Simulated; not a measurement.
Neutral boron, 5 electrons, occupied as [He] 2s2 2p1. Calculated with a radial shooting solver on a logarithmic mesh with Libxc functionals: non-relativistic Kohn-Sham, PBE, spin-polarised, spherical densities, point nucleus; open shells are filled with parallel spins first.

Unscreened Slater integrals over Kohn-Sham orbitals (cm^-1). They are taken over the spin-up orbitals.

integral,value
"F0(2p,2p)",90313
"F2(2p,2p)",40463
"F0(2p,2s)",96071
"G1(2p,2s)",59138
"F0(2p,1s)",131260
"G1(2p,1s)",10288
"F0(2s,2s)",102950
"F0(2s,1s)",145760
"G0(2s,1s)",9773.6
"F0(1s,1s)",629040

Derived for the open shells (J is the average intra-shell exchange parameter used in DFT+U). 2p: J = F2/5 = 8093 cm^-1.

Cost: the run behind this needed 0.07 s on one thread (processor not recorded).
